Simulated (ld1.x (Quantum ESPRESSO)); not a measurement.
Pseudopotential generation for polonium: TM, PBE, fully relativistic.

The input file (ld1.x (Quantum ESPRESSO) 7.5):

```
&input
   title='Po', zed=84., rel=2, dft='PBE', iswitch=3,
   config='[Xe] 4f14 5d10 6s2 6p4 6d-2', rel_dist='average',
   nld=5, rlderiv=1.80, eminld=-3.0, emaxld=5.0, deld=0.02
 /
 &inputp
   pseudotype=2, tm=.true., lloc=2,
   nlcc=.false.,
   file_pseudopw='Po.UPF', file_wfcaegen='ae.wfc', file_wfcncgen='nc.wfc', file_beta='beta', file_chi='chi'
 /
3
6S  1  0   2.00   0.00  1.45  1.45  0.0
6P  2  1   4.00   0.00  1.65  1.65  0.0
6D  3  2  -2.00   0.10  1.40  1.40  0.0
 &test
   configts(1)='6s2 6p4'
 /
```

Command:

```bash
ld1.x < Po.in > Po.out
```

Resulting log (shortened: banner, matrices, multipoles, cross overlaps and the repeated all-electron block are left out):

```
[... start of the log left out ...]
      Generating local pot.: lloc=2, j= 1.50, matching radius rcloc =   1.4000

      Generating local pot.: lloc=2, j= 2.50, matching radius rcloc =   1.4000

     Fully relativistic calculation: |psi|^2

     Wfc 6S LC norm =  0.99986757 SC norm =  0.00012567 missing  0.00000676

     Wfc 6P LC norm =  0.99991577 SC norm =  0.00008356 missing  0.00000067

     Wfc 6P LC norm =  0.99993888 SC norm =  0.00005253 missing  0.00000859

      Wfc   6S  rcut= 1.447  Using Troullier-Martins method

      Wfc   6P  rcut= 1.639  Using Troullier-Martins method

      Wfc   6P  rcut= 1.639  Using Troullier-Martins method

       Warning: n=1, l=0 expected 0 nodes, found 2
       Setting wfc to zero for this iteration
       (This warning will only be printed once per wavefunction)

       Warning: n=2, l=1 expected 0 nodes, found 1
       Setting wfc to zero for this iteration
       (This warning will only be printed once per wavefunction)

     ------------------- End of pseudopotential generation -------------------

     Computing logarithmic derivative in   1.80030

 %%%%%%%%%%%%%%%%%%%%%%%%%%%%%%%%%%%%%%%%%%%%%%%%%%%%%%%%%%%%%%%%%%%%%%%%%%%%%%
     Error in routine run_pseudo (1):
     Errors in PS-KS equation
 %%%%%%%%%%%%%%%%%%%%%%%%%%%%%%%%%%%%%%%%%%%%%%%%%%%%%%%%%%%%%%%%%%%%%%%%%%%%%%

     stopping ...
```

The run stopped because the pseudo-atom solver did not find the valence states with the expected number of nodes, which is the usual sign of a ghost state.

The run took about 1 s on one core of a shared server CPU.
